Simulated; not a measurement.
Reactions of C₂HF₂In, SMILES `C#[C][In]([F])[F]`.

Gas-phase electronic energies from the program, PBE0-D4/def2-TZVP geometries. CBS: MP2 limit from def2 TZ/QZ plus the TZ coupled-cluster correction, frozen cores. This one scheme is used for every species. def2 core potentials past Kr. For Br, I, In outer-core shells are correlated without core-valence functions, which leaves a few kJ/mol of doubt a bond. Scalar relativity is left out up to krypton. One conformer a species, not always the lowest.

Question: Order these by ΔE at CCSD(T)/CBS, lowest first. (Best estimate.)
A. `C#[C][In]([F])[F]` + `N=C=O` → `O=C=[N][In]([F])[F]` + acetylene
B. `C#[C][In]([F])[F]` + `C[SiH3]` → `C#CC[SiH3]` + `[F][InH][F]`
C. `C#[C][In]([F])[F]` + `CC(O)O` → `C#COC(C)O` + `[F][InH][F]`
D. `C#[C][In]([F])[F]` + HBr → `[F][In]([F])[Br]` + acetylene
E. `C#[C][In]([F])[F]` + HI → `[F][In]([F])[I]` + acetylene

Answer: E (-114.9 kJ/mol), D (-95.5 kJ/mol), A (-21.0 kJ/mol), B (+39.6 kJ/mol), C (+110.8 kJ/mol).

Largest T1 diagnostic: 0.018, for `N=C=O`.

Wall times of runs on species here: PBE0-D4/def2-TZVP vibrational analysis (13 runs), 3.5 s to 6.3 min each. They ran on 2 to 4 threads of various AMD EPYC, Arm Neoverse and Intel Xeon processors (where recorded). Some shared hosts; development build.
